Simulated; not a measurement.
Results of a calculation; reference values are marked as such.
The lawrencium ion Lr93+, configuration [Ne].

Level of theory: scalar-relativistic Kohn-Sham, PBE, spin-polarised, spherical densities, point nucleus (a radial shooting solver on a logarithmic mesh with Libxc functionals).

Energy parts (hartree):
| part | energy |
|---|---|
| total | -23712.1780 |
| kinetic | 32325.6576 |
| electron-nucleus | -57066.4885 |
| Hartree | 1246.0709 |
| exchange-correlation | -217.4180 |

Orbitals (lengths in bohr, moments of r in powers of bohr):
1s: occ. 2; eigenvalue (hartree) -6059.611; <1/r> 154.9
2s: occ. 2; eigenvalue (hartree) -1476.497; <1/r> 36.95
2p: occ. 6; eigenvalue (hartree) -1242.746; <1/r> 28.38
3s: occ. 0; eigenvalue (hartree) -604.3167; <1/r> 14.49
3p: occ. 0; eigenvalue (hartree) -537.0621; <1/r> 12.09

The highest occupied level is 2p at -33817 eV. The density falls to 0.001 e/bohr^3 at r = 0.23 bohr.

Timing: the calculation behind this took 0.14 s of wall time on one thread of Arm Neoverse N1. The host was shared with other jobs, which can slow a run.
